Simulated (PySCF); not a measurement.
# Calculated NMR data

Theoretical values (PySCF 2.14.0 with density-fitted response routines): GFN2-xTB geometry, shielding tensors at PBE0/pcSseg-1 (GIAO). No relativistic terms, equivalent nuclei averaged, no solvent, single conformer.

Scale: ¹H (σref 31.72), ¹³C (σref 186.93) vs TMS (reference shieldings calculated alike). Splittings of carbon signals by F and P are missing where no couplings were computed. Where no couplings were computed, multiplicities follow the n + 1 count of equivalent neighbours, and m marks all less simple cases (inequivalent or close neighbours, rings, F or P nearby). Acid and N–H amide carbonyl carbons lie up to 10 ppm further downfield in solution (hydrogen bonding). Shifts are as computed. Against solution values, carbons near 30 ppm lie about +3 ppm off and those near 130 ppm about +5 ppm. Of 1211 compounds with measured shifts, 218 miss one by over three times the rms of a fit or turn the order of signals round; such compounds aren't used in these exercises. OH and NH positions are gas-phase values without hydrogen bonding to other molecules.

Compound 1 (C7H7NO). ¹H NMR (500 MHz, computed): δ 8.19 (d, 1H), 7.11 (m, 1H), 6.91 (m, 1H), 6.27 (br, 1H), 5.56 (d, 1H), 4.82 (m, 1H), 3.94 (m, 1H). ¹³C{¹H} NMR (computed): δ 158.2, 156.9, 155.3, 154.1, 117.8, 55.8, 48.6. Structure: SMILES O=CNC1=C[C@@H]2C=C[C@H]12.

Compound 2 (C7H9PSi). ¹H NMR (500 MHz, computed): δ 7.41 (m, 1H), 6.89 (m, 1H), 4.49 (m, 3H), 2.54 (m, 1H), 2.51 (m, 3H). ¹³C{¹H} NMR (computed): δ 171.8, 159.3, 147.5, 143.0, 102.0, 81.3, 19.9. Structure: SMILES Cc1p(C#C)c([SiH3])cc1.

Compound 3 (C8H12P2). ¹H NMR (500 MHz, computed): δ 9.04 (m, 2H), 3.58 (m, 1H), 2.75 (s, 3H), 1.67 (d, 6H). ¹³C{¹H} NMR (computed): δ 231.2, 162.5, 146.2, 45.9, 34.2, 30.8. Structure: SMILES C1(C(C)C)=PC=C(C)C=P1.

Timing: 3 timed runs behind this (PBE0/pcSseg-1 NMR shielding; inputs of 16 to 22 atoms) needed 41 to 73 s of wall time each, on one thread of Arm Neoverse V1 (where recorded). Some hosts were shared with other jobs, which can slow a run.
